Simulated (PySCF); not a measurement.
MP2, SCS-MP2 and SOS-MP2 from spin components

System: C2H2N, charge -1, singlet, at a GFN2-xTB geometry. Level: MP2/3-21G (PySCF). Sums are taken with unrounded values, so a last digit can differ.

Input for PySCF:
```python
from pyscf import gto, scf, mp

mol = gto.Mole()
mol.atom = '''
    C     0.002395   -0.057386   -1.174303
    C    -0.000305   -0.009406    0.173456
    N    -0.002974    0.152823    1.341041
    H     0.922982   -0.331997   -1.689352
    H    -0.914707   -0.337015   -1.692856
'''
mol.basis = '3-21g'
mol.charge = -1
mol.spin = 0
mol.verbose = 3
mol.build()

mf = scf.RHF(mol)
mf.kernel()

pt = mp.MP2(mf)
pt.kernel()
print('E(MP2) = %.10f' % pt.e_tot)
```

It gave an SCF energy of -130.543841 Eh, a same-spin correlation energy of -0.073450 Eh and an opposite-spin one of -0.216788 Eh.

Q: Work out the MP2, SCS-MP2 (6/5 and 1/3) and SOS-MP2 (1.3 and 0) correlation and total energies.

A: MP2: -0.216788 + (-0.073450) = -0.290238 Eh, total -130.834079 Eh, as the program printed. SCS-MP2: 1.2 × (-0.216788) + (-0.073450)/3 = -0.284629 Eh, total -130.828470 Eh. SOS-MP2: 1.3 × (-0.216788) = -0.281824 Eh, total -130.825666 Eh. Opposite spins carry 75 % of the MP2 correlation; same-spin pairs are already kept apart by exchange.
